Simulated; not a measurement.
C$_{2}$H$_{9}$BSSi, relaxed with RKS PBE-D4/def2-SVP in the Gaussian-basis code of the program from a rough embedded geometry. The force threshold is 0.03 eV/Å; the program also tests the step.

Charge 0, multiplicity 1. The bonds changed during the relaxation, so this is another structure than the one it started from.

Start:

```xyz
14

B    -1.934   -0.520   -0.985
Si   -0.844   -0.934    0.574
C     0.833   -0.148    0.414
C     0.758    1.389    0.234
S     1.679   -0.796   -1.096
H    -1.575    0.070   -1.870
H    -3.063   -0.996   -1.028
H    -1.476   -0.426    1.745
H    -0.707   -2.370    0.678
H     1.436   -0.383    1.265
H     0.194    1.796    1.206
H     0.136    1.695   -0.626
H     1.698    1.808    0.269
H     2.864   -0.185   -0.779
```

```json
{"step": "1", "energy (eV)": "-21587.1775", "largest force (eV/Å)": "4.847", "largest move (Å)": "0.000"}
{"step": "2", "energy (eV)": "-21587.7488", "largest force (eV/Å)": "1.198", "largest move (Å)": "0.176"}
{"step": "3", "energy (eV)": "-21587.8123", "largest force (eV/Å)": "0.561", "largest move (Å)": "0.106"}
{"step": "4 (rejected)", "energy (eV)": "-21587.7705", "largest force (eV/Å)": "1.006", "largest move (Å)": "0.200"}
{"step": "5", "energy (eV)": "-21587.8510", "largest force (eV/Å)": "0.165", "largest move (Å)": "0.097"}
{"step": "6", "energy (eV)": "-21587.8558", "largest force (eV/Å)": "0.070", "largest move (Å)": "0.100"}
{"step": "7", "energy (eV)": "-21587.8605", "largest force (eV/Å)": "0.078", "largest move (Å)": "0.148"}
{"step": "8 (rejected)", "energy (eV)": "-21587.8596", "largest force (eV/Å)": "0.278", "largest move (Å)": "0.151"}
{"step": "9", "energy (eV)": "-21587.8630", "largest force (eV/Å)": "0.057", "largest move (Å)": "0.075"}
{"step": "10", "energy (eV)": "-21587.8669", "largest force (eV/Å)": "0.020", "largest move (Å)": "0.100"}
{"step": "11", "energy (eV)": "-21587.8698", "largest force (eV/Å)": "0.176", "largest move (Å)": "0.146"}
{"step": "12 (rejected)", "energy (eV)": "-21587.8529", "largest force (eV/Å)": "0.626", "largest move (Å)": "0.175"}
{"step": "13", "energy (eV)": "-21587.8750", "largest force (eV/Å)": "0.169", "largest move (Å)": "0.087"}
{"step": "14", "energy (eV)": "-21587.8823", "largest force (eV/Å)": "0.143", "largest move (Å)": "0.099"}
{"step": "15", "energy (eV)": "-21587.8959", "largest force (eV/Å)": "0.238", "largest move (Å)": "0.146"}
{"step": "16", "energy (eV)": "-21587.9248", "largest force (eV/Å)": "0.390", "largest move (Å)": "0.198"}
{"step": "17", "energy (eV)": "-21587.9825", "largest force (eV/Å)": "0.434", "largest move (Å)": "0.199"}
{"step": "18", "energy (eV)": "-21588.0832", "largest force (eV/Å)": "0.351", "largest move (Å)": "0.197"}
{"step": "19", "energy (eV)": "-21588.2177", "largest force (eV/Å)": "0.446", "largest move (Å)": "0.195"}
{"step": "20", "energy (eV)": "-21588.3282", "largest force (eV/Å)": "0.582", "largest move (Å)": "0.195"}
{"step": "21", "energy (eV)": "-21588.4646", "largest force (eV/Å)": "0.309", "largest move (Å)": "0.194"}
{"step": "22", "energy (eV)": "-21588.4898", "largest force (eV/Å)": "0.271", "largest move (Å)": "0.121"}
{"step": "23 (rejected)", "energy (eV)": "-21588.4047", "largest force (eV/Å)": "0.756", "largest move (Å)": "0.200"}
{"step": "24", "energy (eV)": "-21588.5045", "largest force (eV/Å)": "0.099", "largest move (Å)": "0.085"}
{"step": "25", "energy (eV)": "-21588.5061", "largest force (eV/Å)": "0.032", "largest move (Å)": "0.028"}
{"step": "26", "energy (eV)": "-21588.5067", "largest force (eV/Å)": "0.036", "largest move (Å)": "0.040"}
{"step": "27", "energy (eV)": "-21588.5072", "largest force (eV/Å)": "0.027", "largest move (Å)": "0.016"}
```

End:

```xyz
14

B    -1.175   -0.811   -1.255
Si   -1.056   -0.843    0.778
C     0.776   -0.158    0.552
C     0.868    1.363    0.548
S     0.847   -0.891   -1.166
H    -1.475    0.306   -1.660
H    -1.578   -1.743   -1.930
H    -1.844    0.103    1.654
H    -0.974   -2.159    1.517
H     1.592   -0.614    1.149
H     0.747    1.734    1.587
H     0.064    1.823   -0.063
H     1.848    1.731    0.176
H     1.360    0.159   -1.887
```

Hardware: 4 threads of an Arm Neoverse V2 on a shared host. Wall time 41 s, peak host memory 0.18 GiB.
